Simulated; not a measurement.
```yaml
crystal:
  periodic: [false, false, false]
  atoms:
    - {symbol: Be, position_ang: [0.853616, 0.149580, -0.013558]}
    - {symbol: Be, position_ang: [-0.853599, -0.149566, 0.013910]}
    - {symbol: O, position_ang: [0.208015, -1.183420, 0.032289]}
    - {symbol: O, position_ang: [-0.208022, 1.183406, -0.032640]}
basis:
  gaussian: {orbitals: "6-31++G**"}
total_charge: -1
magnetization: {spin_polarized: true, initial_magnetization: 1}
hamiltonian: {xc: {name: BHLYP}, dispersion: d4}
scf: {max_iter: 3}
output: {forces: true}
```

```sh
$ dft run in.yaml --threads 4 --pin off --events-out ev --progress --plain --max-ram 3916MiB
```

It prints (some lines left out):

```
Error: invalid value for `basis.gaussian`: such a run doesn't read scf.max_iter; remove what it names
```

In this input the input holds a key that doesn't belong there. The input was rejected before any iteration.

Run time: the calculation behind this (4 atoms in its input) lasted 0.05 s of wall time on 4 threads of Arm Neoverse V1. The host was shared with other jobs. The program was a development build.
